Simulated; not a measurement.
Reactions of C$_{3}$H$_{8}$Si (`[SiH3]C1CC1`).

Computed with an electronic-structure code on PBE0-D4/def2-TZVP structures; ΔE is electronic, products minus reactants. CCSD(T)/CBS adds triple-zeta CCSD(T) − MP2 to the extrapolated MP2 energy (def2 sets, frozen cores). This one scheme is used for every species, atoms too. DFT in def2-TZVPP. No spin–orbit coupling; open shells (•) take unrestricted orbitals. Spin–orbit coupling would lower the free atoms: a little for C, Si. def2 core potentials past Kr. Bonds to In are less sure, by a few kJ/mol each and by 10 to 20 or more in all where they break to atoms, as the def2 sets lack core-valence functions. Each species was taken in one conformer, which may not be the lowest.

```csv
reaction,CCSD(T)/CBS(def2) (eV)
`[SiH3]C1CC1` → `CC(C)[SiH]`,0.85
`[SiH3]C1CC1` → `C1CC1` + `[SiH2]`,2.47
`[SiH3]C1CC1` + H–F → `FC1CC1` + SiH₄,?
`[SiH3]C1CC1` + `[OH][In]([Cl])[O][SiH3]` → `[SiH3][O][In]([Cl])[O][SiH3]` + `C1CC1`,-1.02
`[SiH3]C1CC1` → `C=C(C)[SiH3]`,-0.28
`[SiH3]C1CC1` + H₂O → `OC1CC1` + SiH₄,0.89
`[SiH3]C1CC1` → 3 C• + 8 H• + Si•,?
```

Problem. Fill in the missing values. (Estimate.)

Solution. The program gave: `[SiH3]C1CC1` + H–F → `FC1CC1` + SiH₄: +0.93 eV; `[SiH3]C1CC1` → 3 C• + 8 H• + Si•: +46.11 eV.

Largest T1 diagnostic: 0.015, for `[OH][In]([Cl])[O][SiH3]`.

Wall-clock times of runs on species here (2 to 12 atoms): PBE0-D4/def2-TZVPP single point (12 runs), 0.15 to 18 s each; PBE0-D4/def2-TZVP vibrational analysis (11 runs), 0.8 s to 4.5 min each. They ran on 2 to 4 threads of various AMD EPYC, Arm Neoverse and Intel Xeon processors (where recorded). Some hosts were shared, and the program was a development build.
